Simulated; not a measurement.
`BB(C)[SiH2]F` + `OB(S)Cl` → `COB(S)Cl` + `BB[SiH2]F`  (substitution at a C–B bond)

Gas-phase electronic energies from the program, PBE0-D4/def2-TZVP geometries. CBS: MP2 limit from def2 TZ/QZ plus the TZ coupled-cluster correction, frozen cores. This one scheme is used for every species. Functionals use def2-TZVPP. B3LYP here is the variant with VWN-RPA as its local correlation; programs differ in this. Each species was taken in one conformer, which may not be the lowest.

(1) Is it downhill or uphill in electronic energy at CCSD(T)/CBS, and by how much? (An estimate is asked.)

(2) What do these levels give: r2SCAN-D4, B3LYP-D4, ωB97X-V, PBE0, MP2/def2-TZVPP, HF/def2-QZVPP? (Best estimate.)

Largest T1 diagnostic among the species: 0.014.

Answers

(1) The program gave: Uphill: ΔE = +21.8 kcal/mol.

(2) Computed: r2SCAN-D4 22.6, B3LYP-D4 20.8, ωB97X-V 20.6, PBE0 22.7, MP2/def2-TZVPP 22.8, HF/def2-QZVPP 17.5 kcal/mol.

In def2-TZVPP, CCSD(T) changes the Hartree–Fock value by +3.7 kcal/mol (the triples alone add +0.4 kcal/mol) and MP2 changes it by +5.1 kcal/mol.

Wall times of runs on species here (6 to 12 atoms): PBE0-D4/def2-TZVPP single point (4 runs), 2.7 to 3.4 s each on 2 to 4 threads; PBE0-D4/def2-TZVP vibrational analysis (2 runs), 72 s to 1.8 min each on 2 threads. They ran on AMD EPYC 7R13 or Arm Neoverse V1 (where recorded). Some hosts were shared, and the program was a development build.
